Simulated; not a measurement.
# Strength of the Si–O bond: C2H8OSi → C2H7Si + OH

Species: C2H8OSi `CC[SiH2]O`, singlet; C2H7Si `CC[SiH2]`, doublet; OH, doublet. 

Shapes, held fixed at every level: PBE0-D4/def2-TZVP. Flexible molecules stand in one conformer, not always the lowest. Programs: an electronic-structure code. The zero-point and thermal change to 298 K, harmonic and unscaled (PBE0-D4/def2-TZVP), is -14.6 kJ/mol.

| level | kind | ΔH(298 K) (kJ/mol) | core time (sum over the molecules) |
| --- | --- | --- | --- |
| PBE-D4/def2-TZVPP | GGA | +511.1 | 29 s |
| B3LYP-D4/def2-TZVPP | global hybrid | +506.7 | 47 s |
| r2SCAN0-D4/def2-TZVPP | global hybrid | +495.2 | 56 s |
| B2PLYP/def2-TZVPP | double hybrid | +516.0 | 54 s |
| CCSD(T)/def2-SVP | coupled cluster or CI | +481.7 | 41 s |
| CCSD/def2-SVP | coupled cluster or CI | +476.5 | – |
| MP2/def2-TZVPP | perturbation theory | +547.0 | – |

MP2/def2-TZVPP gives ΔH(298 K) = +547.0 kJ/mol; the levels span +476.5 to +547.0. The median of the levels is +506.7. No measured value is set beside it here. Open shells run unrestricted unless RO is named. Core time is wall time times threads, on shared x86 and Arm servers, and rough.

Run times: 21 timed runs behind this (inputs of 2 to 12 atoms) needed 0.36 s to 1.7 min of wall time each (median 2.2 s), on 2 to 4 threads of AMD EPYC 7R13 or Intel Xeon Platinum 8581C (where recorded). Some hosts were shared with other jobs. The program was a development build.
